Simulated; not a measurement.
Cost and result up the ladder for Al(CNMe)H3 (C2H6AlN) (10 atoms). Total charge 0; singlet. Geometry: PBE-D4/def2-SVP.

```xyz
10

Al   -0.486   -0.597    2.313
C    -0.071   -0.081    0.337
C     0.445    0.546   -2.118
N     0.163    0.205   -0.778
H     0.761    1.607   -2.180
H    -0.460    0.402   -2.742
H     1.259   -0.097   -2.508
H    -0.889   -2.147    2.093
H    -1.680    0.449    2.613
H     0.959   -0.289    2.971
```

The program on 2 threads of Arm Neoverse V1 on a shared host. Times are rough, and most runs start from the orbitals of an earlier one. ωB97M-V/def2-TZVP serves as the yardstick here, not as an exact answer. Differences are given only for rows in sets of like size (and for xTB, whose basis is part of the method), since another set adds its own error. Binding counts from free atoms at the same level (Al doublet, C triplet, N quartet, H doublet; other spins of the atoms weren't run), without zero-point energy or a counterpoise term.

Correlated methods freeze 8 core orbitals. Another isomer (singlet) lies 0.91 eV lower at PBE0-D4/def2-TZVP; other spin states weren't run for this one.

Correlated methods converge slowly with the basis.

| level | functions | binding energy per atom (eV) | difference from ωB97M-V/def2-TZVP (eV) |
| --- | --- | --- | --- |
| HF/STO-3G | 30 | 3.28 | – |
| CAM-B3LYP-D4/def2-TZVP | 166 | 3.61 | 0.01 |
| PBE-D4/def2-TZVP (with forces) | 166 | 3.66 | 0.06 |
| PBE0-D4/def2-SVP | 90 | 3.62 | – |
| r2SCAN-D4/def2-TZVP | 166 | 3.58 | -0.01 |
| ωB97M-V/def2-TZVP | 166 | 3.60 | 0.00 |
| HF/def2-TZVP | 166 | 2.58 | -1.01 |
| CCSD(T)/def2-TZVPP | 219 | 3.50 | -0.10 |
| MP2/def2-TZVP | 166 | 3.48 | -0.11 |
| PBE-D4/def2-SVP | 90 | 3.69 | – |
| PBE0-D4/def2-TZVP | 166 | 3.58 | -0.02 |

Problem. Estimate how long each takes.

Solution. HF/STO-3G 0.1 s; HF/def2-TZVP 1 s; PBE-D4/def2-SVP 1 s; PBE0-D4/def2-SVP 1.1 s; MP2/def2-TZVP 1.8 s; PBE-D4/def2-TZVP (with forces) 2.3 s; PBE0-D4/def2-TZVP 2.4 s; CAM-B3LYP-D4/def2-TZVP 2.9 s; r2SCAN-D4/def2-TZVP 3.7 s; ωB97M-V/def2-TZVP 8.5 s; CCSD(T)/def2-TZVPP 87 s. On shared hardware such times vary by a factor of up to 3.
